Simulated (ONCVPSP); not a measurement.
## zirconium (Zr): ONCV pseudisation with PBE, fully relativistic reference atom.

| Property | Result |
| --- | --- |
| Element | zirconium |
| Generator | ONCVPSP 4.0.1 |
| Type | optimised norm-conserving Vanderbilt (ONCV) |
| Functional | PBE |
| Relativity | fully relativistic |
| Frozen core | [Kr] |
| Valence charge | 4 |
| Reference configuration | 4d3 5s1 |
| Partial waves | 5s: rc 2.50 bohr, ncon 4, nbas 7, qcut 3.3 1/bohr, 1 projector; p scattering state at 0.11 Ha: rc 2.85 bohr, ncon 4, nbas 7, qcut 3.5 1/bohr, 2 projectors, debl 1.7 Ha; 4d: rc 2.85 bohr, ncon 4, nbas 8, qcut 6.4 1/bohr, 3 projectors, debl 1.3 Ha; f scattering state at 0.09 Ha: rc 2.35 bohr, ncon 4, nbas 8, qcut 4.9 1/bohr, 2 projectors, debl 2.4 Ha |
| Local potential | polynomial inside 2.35 bohr (lpopt 5, dvloc0 4 Ha) |
| Core correction | Teter function, fcfact 5.5, rcfact 1.1 |

Open shells are filled in proportion to 2j + 1.

All-electron outer shells of the reference configuration (PBE, scalar-relativistic, ld1.x):

```
shell  level (eV)  outermost node (bohr)  outermost maximum (bohr)
   4p      -30.51                   0.56                      1.19
   5s       -3.84                   1.48                      3.23
   4d       -2.33                   0.58                      1.65
```

Q: Does the generator finish with these settings?

A: No. ONCVPSP 4.0.1 stopped with "optimize: ERROR ps0norm > uunorm, code will stop": the continuity conditions at rc already need more norm inside rc than the all-electron wave has, so norm conservation cannot be met. It happened in the s channel.

Time and hardware: the ONCVPSP run behind this lasted 0.37 s of wall time on one thread (processor not recorded).
